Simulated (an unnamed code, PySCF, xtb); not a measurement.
Energy difference 4 R1 + R2 → P1 + 3 P2 + P3, each structure at its B3LYP-D3(BJ)/def2-TZVP stationary point, reached from a drawn start (curvature not checked).
P1, CH4 (SMILES C) (charge 0, multiplicity 1):
```xyz
5

C      0.00000     0.00000     0.00000
H      0.62892     0.62892     0.62892
H     -0.62892    -0.62892     0.62892
H      0.62892    -0.62892    -0.62892
H     -0.62892     0.62892    -0.62892
```
R1, H2 (SMILES [H][H]) (charge 0, multiplicity 1):
```xyz
2

H      0.0000     0.0000     0.3720
H      0.0000     0.0000    -0.3720
```
P2, HCl (SMILES Cl) (charge 0, multiplicity 1):
```tsv
atom	x (Å)	y (Å)	z (Å)
Cl	0.0000	0.0000	0.6410
H	0.0000	0.0000	-0.6410
```
P3, SiH4 (SMILES [SiH4]) (charge 0, multiplicity 1):
| atom | x (Å) | y (Å) | z (Å) |
|---|---|---|---|
| Si | 0.0000 | 0.0000 | 0.0000 |
| H | 0.8547 | 0.8547 | 0.8547 |
| H | -0.8547 | -0.8547 | 0.8547 |
| H | -0.8547 | 0.8547 | -0.8547 |
| H | 0.8547 | -0.8547 | -0.8547 |
R2, CH3Cl3Si (SMILES C[Si](Cl)(Cl)Cl) (charge 0, multiplicity 1):
```
atom    x (Å)    y (Å)    z (Å)
----  -------  -------  -------
Si    -0.7786   0.1447  -0.0324
C      1.0343  -0.1923   0.0430
Cl    -1.6733  -1.0405  -1.4456
Cl    -1.1269   2.1052  -0.5197
Cl    -1.6579  -0.2360   1.7799
H      1.2090  -1.2371   0.3028
H      1.5008   0.4427   0.7972
H      1.4925   0.0130  -0.9252
```

```json
[
 {"level": "GFN1-xTB", "reaction energy (eV)": "1.483", "minus MP2/CBS(cc-pV(T+d)Z, cc-pV(Q+d)Z) + ΔCCSD(T)/cc-pV(T+d)Z": "-0.788"},
 {"level": "GFN2-xTB", "reaction energy (eV)": "0.051", "minus MP2/CBS(cc-pV(T+d)Z, cc-pV(Q+d)Z) + ΔCCSD(T)/cc-pV(T+d)Z": "-2.220"},
 {"level": "HF/cc-pV(T+d)Z", "reaction energy (eV)": "1.558", "minus MP2/CBS(cc-pV(T+d)Z, cc-pV(Q+d)Z) + ΔCCSD(T)/cc-pV(T+d)Z": "-0.713"},
 {"level": "SVWN5/def2-TZVPP", "reaction energy (eV)": "2.197", "minus MP2/CBS(cc-pV(T+d)Z, cc-pV(Q+d)Z) + ΔCCSD(T)/cc-pV(T+d)Z": "-0.075"},
 {"level": "PBE/def2-TZVPP", "reaction energy (eV)": "2.111", "minus MP2/CBS(cc-pV(T+d)Z, cc-pV(Q+d)Z) + ΔCCSD(T)/cc-pV(T+d)Z": "-0.161"},
 {"level": "PBE-D3(BJ)/def2-TZVPP", "reaction energy (eV)": "2.283", "minus MP2/CBS(cc-pV(T+d)Z, cc-pV(Q+d)Z) + ΔCCSD(T)/cc-pV(T+d)Z": "0.012"},
 {"level": "PBE-D4/def2-TZVPP", "reaction energy (eV)": "2.321", "minus MP2/CBS(cc-pV(T+d)Z, cc-pV(Q+d)Z) + ΔCCSD(T)/cc-pV(T+d)Z": "0.049"},
 {"level": "BLYP-D3(BJ)/def2-TZVPP", "reaction energy (eV)": "2.280", "minus MP2/CBS(cc-pV(T+d)Z, cc-pV(Q+d)Z) + ΔCCSD(T)/cc-pV(T+d)Z": "0.009"},
 {"level": "revPBE/def2-TZVPP", "reaction energy (eV)": "2.027", "minus MP2/CBS(cc-pV(T+d)Z, cc-pV(Q+d)Z) + ΔCCSD(T)/cc-pV(T+d)Z": "-0.244"},
 {"level": "revPBE-D4/def2-TZVPP", "reaction energy (eV)": "2.477", "minus MP2/CBS(cc-pV(T+d)Z, cc-pV(Q+d)Z) + ΔCCSD(T)/cc-pV(T+d)Z": "0.205"},
 {"level": "r2SCAN/def2-TZVPP", "reaction energy (eV)": "2.396", "minus MP2/CBS(cc-pV(T+d)Z, cc-pV(Q+d)Z) + ΔCCSD(T)/cc-pV(T+d)Z": "0.124"},
 {"level": "PBE0/def2-TZVPP", "reaction energy (eV)": "2.056", "minus MP2/CBS(cc-pV(T+d)Z, cc-pV(Q+d)Z) + ΔCCSD(T)/cc-pV(T+d)Z": "-0.216"},
 {"level": "BHLYP-D4/def2-TZVPP", "reaction energy (eV)": "2.144", "minus MP2/CBS(cc-pV(T+d)Z, cc-pV(Q+d)Z) + ΔCCSD(T)/cc-pV(T+d)Z": "-0.128"},
 {"level": "M06-2X/def2-TZVPP", "reaction energy (eV)": "2.479", "minus MP2/CBS(cc-pV(T+d)Z, cc-pV(Q+d)Z) + ΔCCSD(T)/cc-pV(T+d)Z": "0.207"},
 {"level": "CAM-B3LYP/def2-TZVPP", "reaction energy (eV)": "1.869", "minus MP2/CBS(cc-pV(T+d)Z, cc-pV(Q+d)Z) + ΔCCSD(T)/cc-pV(T+d)Z": "-0.403"},
 {"level": "B2PLYP-D4/def2-TZVPP", "reaction energy (eV)": "2.231", "minus MP2/CBS(cc-pV(T+d)Z, cc-pV(Q+d)Z) + ΔCCSD(T)/cc-pV(T+d)Z": "-0.041"},
 {"level": "MP2/cc-pV(D+d)Z", "reaction energy (eV)": "1.839", "minus MP2/CBS(cc-pV(T+d)Z, cc-pV(Q+d)Z) + ΔCCSD(T)/cc-pV(T+d)Z": "-0.432"},
 {"level": "SCS-MP2/cc-pV(Q+d)Z", "reaction energy (eV)": "2.293", "minus MP2/CBS(cc-pV(T+d)Z, cc-pV(Q+d)Z) + ΔCCSD(T)/cc-pV(T+d)Z": "0.021"},
 {"level": "CCSD/cc-pV(T+d)Z", "reaction energy (eV)": "1.903", "minus MP2/CBS(cc-pV(T+d)Z, cc-pV(Q+d)Z) + ΔCCSD(T)/cc-pV(T+d)Z": "-0.368"},
 {"level": "MP2/CBS(cc-pV(T+d)Z, cc-pV(Q+d)Z) + ΔCCSD(T)/cc-pV(T+d)Z", "reaction energy (eV)": "2.272", "minus MP2/CBS(cc-pV(T+d)Z, cc-pV(Q+d)Z) + ΔCCSD(T)/cc-pV(T+d)Z": "0.000"}
]
```

 The comparison column counts from a level with limits of its own.

P less R. No zero-point or thermal terms.

Frozen-core correlation throughout. CBS: X⁻³ extrapolation of the correlation energy, Hartree–Fock from the larger set.

The values were computed with the unnamed code with Gaussian orbitals; PySCF for M06-2X and the D3/D4 terms; xtb for the GFN methods. All values are computed, each at the level named.
